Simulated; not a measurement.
Born–Oppenheimer molecular dynamics of GeH$_{6}$O (8 atoms, charge 0, multiplicity 1). It starts at the highest image of a converged band. Of that band: Beside the main top the profile has a ripple of under 15 meV (maxima at images 3, 7), which may be a very shallow well or noise. Neighbouring images differ by up to 1.9 eV, so the band resolves the path poorly. A vibrational analysis at the climbing image gives one clearly imaginary mode, 1427i cm⁻¹: a first-order saddle point.

These are results of RKS BLYP-D4/def2-mTZVP, not measurements.

* ensemble: NVE (velocity Verlet)
* time step: 0.5 fs
* steps asked: 200
* starting velocities drawn for: 100 K
* seed: 4909

First frame:

```xyz
8
Properties=species:S:1:pos:R:3
Ge -0.150 -0.010 -0.207
H -0.174 -0.971 1.526
H 1.143 0.717 0.215
H -0.877 0.868 -1.283
H 0.044 -1.407 -0.849
O -1.731 0.446 1.091
H -2.610 0.139 0.773
H -1.111 -0.411 1.620
```

Task: How far do the bonds stretch over the last three quarters of this one trajectory? (Pairs bonded in most of those frames.)

Result: 
```tsv
bond	mean (Å)	spread (Å)	shortest	longest
Ge1–H3	1.549	0.014	1.52	1.57
Ge1–H4	1.565	0.037	1.51	1.64
Ge1–H5	1.559	0.019	1.52	1.59
Ge1–O6	1.855	0.149	1.65	2.08
H2–H8	0.749	0.024	0.71	0.78
O6–H7	0.978	0.006	0.97	0.99
```

Mean temperature of the second half: 2038 K. The conserved energy stayed within 0.13 meV per atom of its start (net change -0.046 meV per atom), so the integration is sound. The kinetic energy rose, since the run started high on the potential surface and went downhill. It ends in pieces (GeH4O + H2), so much of that is their flight and rotation, not heat. A run of 0.1 ps of so small a system gives no equilibrium averages. The orbitals stay closed-shell, which can raise the energy where a bond breaks towards radicals; this wasn't checked here.

Time of the run: 5.6 min on 1 thread of Arm Neoverse V1, on a shared host, peak memory 0.14 GiB.
